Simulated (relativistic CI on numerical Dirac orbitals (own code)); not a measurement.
Electric-dipole lines of Db⁵⁷⁺

These numbers are calculated, not measured: Dirac-Coulomb-Breit CI, separate exchange-only KLI orbitals for each configuration, model QED, unscaled Slater integrals (own radial code, finite nucleus).

Configuration list (outside the closed core [Ar] 3d10): 4s2 4p6 4d10 4f2, 4s2 4p6 4d9 4f3, 4s2 4p5 4d10 4f3, 4s2 4p6 4d10 4f 5s, 4s2 4p6 4d10 4f 5p, 4s2 4p6 4d10 5s2, 4s 4p6 4d10 4f3, 4s2 4p6 4d9 4f2 5s, 4s2 4p6 4d10 5s 5p, 4s2 4p6 4d10 4f 5d, 4s2 4p6 4d9 4f 5s2, 4s2 4p6 4d9 4f2 5p, 4s2 4p6 4d10 5s 5d, 4s2 4p6 4d10 5p2, 4s2 4p6 4d10 4f 5f, 4p6 4d10 4f4. Levels of other configurations are missing.

```tsv
λ vac (Å)	Lower	Upper	A (s⁻¹)	E lower (10³ cm⁻¹)	E upper (10³ cm⁻¹)
28.352	4s2 4p6 4d10 4f2 3H_4 [1]	4s2 4p6 4d9 4f3 3G°_3 [142]	6.46e+11	0.0	3527.1
28.658	4s2 4p6 4d10 4f2 3H_4 [1]	4s2 4p6 4d9 4f3 3I°_5 [128]	1.11e+12	0.0	3489.5
28.685	4s2 4p6 4d10 4f2 3H_4 [1]	4s2 4p6 4d9 4f3 3I°_5 [126]	1.68e+12	0.0	3486.2
28.744	4s2 4p6 4d10 4f2 3F_2 [2]	4s2 4p6 4d9 4f3 3G°_3 [142]	1.47e+12	48.1	3527.1
28.802	4s2 4p6 4d10 4f2 3P_0 [3]	4s2 4p6 4d9 4f3 3D°_1 [177]	1.60e+12	175.4	3647.4
28.805	4s2 4p6 4d10 4f2 3H_5 [4]	4s2 4p6 4d9 4f3 3I°_6 [197]	4.30e+11	252.1	3723.7
28.950	4s2 4p6 4d10 4f2 3H_5 [4]	4s2 4p6 4d9 4f3 3H°_5 [190]	9.36e+11	252.1	3706.4
28.963	4s2 4p6 4d10 4f2 3F_2 [2]	4s2 4p6 4d9 4f3 3F°_2 [133]	1.48e+12	48.1	3500.7
28.973	4s2 4p6 4d10 4f2 1G_4 [5]	4s2 4p6 4d9 4f3 3G°_4 [199]	7.49e+11	275.9	3727.4
29.007	4s2 4p6 4d10 4f2 3F_3 [6]	4s2 4p6 4d9 4f3 3G°_4 [199]	7.02e+11	279.9	3727.4
29.059	4s2 4p6 4d10 4f2 3H_5 [4]	4s2 4p6 4d9 4f3 3F°_4 [188]	6.36e+11	252.1	3693.4
29.151	4s2 4p6 4d10 4f2 1G_4 [5]	4s2 4p6 4d9 4f3 3H°_5 [190]	9.17e+11	275.9	3706.4
29.216	4s2 4p6 4d10 4f2 3F_3 [6]	4s2 4p6 4d9 4f3 3D°_3 [189]	7.82e+11	279.9	3702.7
29.399	4s2 4p6 4d10 4f2 3H_4 [1]	4s2 4p6 4d9 4f3 3G°_3 [98]	8.31e+11	0.0	3401.4
29.408	4s2 4p6 4d10 4f2 3H_5 [4]	4s2 4p6 4d9 4f3 1I°_6 [178]	4.56e+11	252.1	3652.5
29.428	4s2 4p6 4d10 4f2 1I_6 [7]	4s2 4p6 4d9 4f3 3I°_7 [200]	8.87e+11	336.7	3734.7
29.459	4s2 4p6 4d10 4f2 3H_4 [1]	4s2 4p6 4d9 4f3 3H°_4 [97]	1.34e+12	0.0	3394.5
29.524	4s2 4p6 4d10 4f2 1I_6 [7]	4s2 4p6 4d9 4f3 3I°_6 [197]	1.19e+12	336.7	3723.7
29.624	4s2 4p6 4d10 4f2 1I_6 [7]	4s2 4p6 4d9 4f3 3I°_7 [194]	5.56e+11	336.7	3712.3
29.685	4s2 4p6 4d10 4f2 3H_5 [4]	4s2 4p6 4d9 4f3 3H°_6 [169]	4.66e+11	252.1	3620.9
```

Terms are leading LS components. Brackets give the number of a level in order of energy, since labels repeat. The list gives strong lines, with weight on those to low levels, without lines whose two gauges differ by over a factor of 2.5, among the lowest 200 of 1766 levels, so that lines to higher ones, which can be the strongest, are missing. Levels whose partners in the same complex of configurations lie outside the list can be far off, and so can their lines. Rates are taken at the computed energies, electric ones in the length gauge.

At this charge energies of transitions that change n are usually good to better than 1 %, and those within a shell (Δn = 0) to a few per cent.

LS names give the leading component of a level, which can be under half, so a name can repeat, a term be missing and a line seem to break the LS rules.

Timing: the calculation behind this took 1.2 s of wall time on one thread (processor not recorded).
